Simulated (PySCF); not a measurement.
Constitutional and geometric isomers with formula H4B2N2. Isolated molecules, 0 K electronic values unless said otherwise. One relaxed conformer stands for each flexible species; it need not be the lowest. Strings in code marks are SMILES.

The brightest of the four lowest singlets (TDA) from two functionals at the same geometries (PBE0-D4/def2-TZVP), both in PySCF: PBE-D3(BJ)/def2-TZVP and PBE0-D4/def2-TZVP. Excitations are Tamm–Dancoff values on a coarser integration grid. The basis has no diffuse functions, so Rydberg states are missing or too high.

| species | PBE-D3(BJ)/def2-TZVP (eV) | PBE0-D4/def2-TZVP (eV) |
|---|---|---|
| `B=NBN` | 6.98 | 6.38 |
| `BNB=N` | 5.36 | 6.28 |
| `B(BN)=N` | 5.61 | 6.10 |

Over these rows, drawn at random from the members with no instability flagged (it was tested for open shells, ions and some series alone), PBE minus PBE0-D4: from -0.92 eV to +0.61 eV. The brightest state need not be the same excitation with both functionals: for `B=NBN` it is the fourth singlet with PBE and the second with PBE0, so these differences should not be read as shifts of one state. The PBE value for that species also lies above PBE's own ionisation threshold (minus the HOMO energy, 6.52 eV), where discrete states depend on the finite basis.
